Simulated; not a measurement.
One composition, many first guesses: C2H7Si, drawn as [CH2][SiH2]C. Multiplicity 2 throughout.

Atoms are numbered as in this geometry, which each start damages in one way:

```xyz
10

C      1.6408     0.4828     0.0175
Si     0.2172    -0.6427    -0.3147
C     -1.3875     0.1996     0.2655
H      2.6359     0.1204     0.1960
H      1.5451     1.5528     0.0459
H      0.0957    -0.9257    -1.7564
H      0.4115    -1.9193     0.3879
H     -1.5446     0.0560     1.3319
H     -2.2563    -0.1959    -0.2553
H     -1.3579     1.2721     0.0818
```
Charge 0, spin multiplicity 2.

The numbers are results of B3LYP (VWN5)/def2-TZVP, unrestricted as run, not measurements.

|  | start | first stationary point | final structure | point group | ΔE (kcal/mol) |
|---|---|---|---|---|---|
| A | positions of C1 and Si2 exchanged | minimum | CC[SiH2] | C1 | 2.1 |
| B | positions of Si2 and C3 exchanged | minimum | [CH2]C[SiH3] | Cs | 10.0 |
| C | all coordinates scaled by 1.25 | minimum | same bonds | C1 | 0.0 |
| D | all coordinates scaled by 0.88 | minimum | same bonds | C1 | 0.0 |
| E | bond C1-H4 stretched by 0.5 A | minimum | same bonds | C1 | 0.0 |

ΔE is the electronic energy of the final structure above the lowest one found. Bonds are judged by distance (1.2 times the sum of covalent radii, 1.32 for bridging hydrogen, 1.5 where pieces are held stiffly; atoms across a flat four-ring of two O, N, S or halogen bridges, and doubly bridged s-block atoms, are not joined). These are local relaxations, not a global search.
